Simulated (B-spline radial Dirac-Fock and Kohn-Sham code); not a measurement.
# Compton profile of Es⁹⁵⁺

System: the Es⁹⁵⁺ ion in the configuration [He] 2s2.

Input of the calculation (task.json; shells as n, l, electrons):

```json
{"items": [{
  "Z": 99,
  "q": 95,
  "cfg": [[1, 0, 2], [2, 0, 2]],
  "A": 252,
  "rrms": 5.8505,
  "do": ["scatter"],
  "s": [0.0, 0.05, 0.1, 0.15, 0.2, 0.25, 0.3, 0.35, 0.4, 0.45, 0.5, 0.6, 0.7, 0.8, 0.9, 1.0, 1.1, 1.2, 1.4, 1.6, 1.8, 2.0, 2.5, 3.0, 3.5, 4.0, 5.0, 6.0],
  "pz": [0, 0.1, 0.2, 0.3, 0.4, 0.5, 0.6, 0.8, 1.0, 1.2, 1.4, 1.6, 1.8, 2.0, 2.5, 3.0, 4.0, 5.0, 7.0, 10.0, 15.0, 20.0, 30.0, 40.0, 60.0, 100.0],
  "hv_scatter": [2000, 5000, 8047.8, 10000, 17479.3, 20000, 30000, 1000000]
}]}
```

Run with: `python xray_run.py task.json out`

Method: the impulse approximation on configuration-average Dirac-Fock orbitals. Computed with a radial atomic solver. pz is in atomic units of momentum; subshell profiles are per electron, for a selection of subshells; open shells are spread over both j values by their weights.

```tsv
pz	J total	J 1s1/2	J 2s1/2
7	0.05385	0.00647	0.0205
10	0.04944	0.00640	0.0183
15	0.04057	0.00623	0.0141
20	0.03164	0.00601	0.00981
30	0.01845	0.00543	0.00380
40	0.01211	0.00475	0.00131
60	0.007918	0.00338	0.000577
100	0.003853	0.00152	0.000407
```

Question: What is the peak value J(0), and which subshell contributes most to it?

Answer: J(0) = 0.05862. The 2s1/2 subshell gives the largest part, 78 %.

Mean momentum ⟨p⟩ by subshell (a.u.): 1s1/2 130, 2s1/2 47.9.
